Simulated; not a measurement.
`NBCN` + H₂O → `NCBO` + NH₃  (formal hydrolysis of a B–N bond)

Calculated with an electronic-structure code (gas phase, PBE0-D4/def2-TZVP geometries, no zero-point term in ΔE). CCSD(T)/CBS is the MP2 limit (def2-TZVPP, def2-QZVPP) plus CCSD(T) − MP2 in def2-TZVPP, frozen cores. This one scheme is used for every species. Functionals use def2-TZVPP. B3LYP here is the variant with VWN-RPA as its local correlation; programs differ in this. One conformer a species, not always the lowest.

```tsv
level	ΔE (kcal/mol)	difference from CCSD(T)/CBS
PBE-D4	-6.3	-0.7
PBE0-D4	-5.8	-0.2
B3LYP-D4	-6.1	-0.5
ωB97M-V	-6.4	-0.8
B2PLYP	-6.4	-0.8
PBE	-6.4	-0.8
PBE0	-6.0	-0.4
B3LYP	-6.3	-0.7
HF/def2-TZVPP	-5.6	0.0
SCS-MP2/def2-TZVPP	-6.1	-0.5
CCSD/def2-TZVPP	-6.1	-0.5
HF/def2-QZVPP	-5.4	0.2
MP2/def2-QZVPP	-5.7	-0.1
HF/CBS(def2)	-5.4	0.2
MP2/CBS(def2)	-5.4	0.2
CCSD/CBS(def2)	-5.3	0.3
CCSD(T)/CBS	-5.6	0
```

Largest T1 diagnostic among the species: 0.012.

CCSD(T)/CBS has its own doubt, a few kJ/mol and more with outer-core shells, so smaller differences from it don't rank the levels.

Wall times of runs on species here (3 to 11 atoms): B97M-V/def2-TZVPP single point (3 runs), 0.55 to 10 s each; MP2/def2-QZVPP single point, 28 s. They ran on 2 threads of AMD EPYC 7R13 or Intel Xeon Platinum 8259CL (where recorded). Some hosts were shared, and the program was a development build.
